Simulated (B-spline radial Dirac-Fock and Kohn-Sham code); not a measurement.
## Two-hole binding energies of Hs⁷³⁺

System: hassium as Hs⁷³⁺ in the configuration [Ar] 3d10 4s2 4p5 (predicted ground configuration).

These are calculated numbers from a radial B-spline solver; the model is ΔSCF Dirac-Fock with Breit, self-energy and vacuum polarisation, finite nucleus, configuration average. U is the two-hole binding energy less the two single-hole energies, the effective repulsion of the holes after relaxation. Each two-hole energy is an average over J within one jj subconfiguration.

```tsv
holes	E(a) (eV)	E(b) (eV)	E(ab) (eV)	U (eV)
1s⁻²	178057.5	178057.5	359055.4	2940.3
1s⁻¹ 2p1/2⁻¹	178057.5	38699.0	?	?
1s⁻¹ 3p1/2⁻¹	178057.5	13575.2	192001.7	369.0
1s⁻¹ 3d3/2⁻¹	178057.5	10703.0	189033.4	272.9
1s⁻¹ 3d5/2⁻¹	178057.5	10309.0	188621.6	255.1
2s⁻²	39741.0	39741.0	80018.7	536.7
2s⁻¹ 2p1/2⁻¹	39741.0	38699.0	78971.5	531.5
2p1/2⁻²	38699.0	38699.0	78109.0	711.0
2p1/2⁻¹ 3s⁻¹	38699.0	14042.0	53011.5	270.5
2s⁻¹ 3d3/2⁻¹	39741.0	10703.0	50709.3	265.4
2p1/2⁻¹ 3d3/2⁻¹	38699.0	10703.0	49668.4	266.4
3p1/2⁻²	13575.2	13575.2	27374.4	224.0
3d3/2⁻¹ 3d5/2⁻¹	10703.0	10309.0	21219.0	207.0
3d5/2⁻²	10309.0	10309.0	20819.5	201.5
```

Q: Give the missing two-hole energy and U.

A: E(ab) = 217774.1 eV and U = 1017.5 eV.
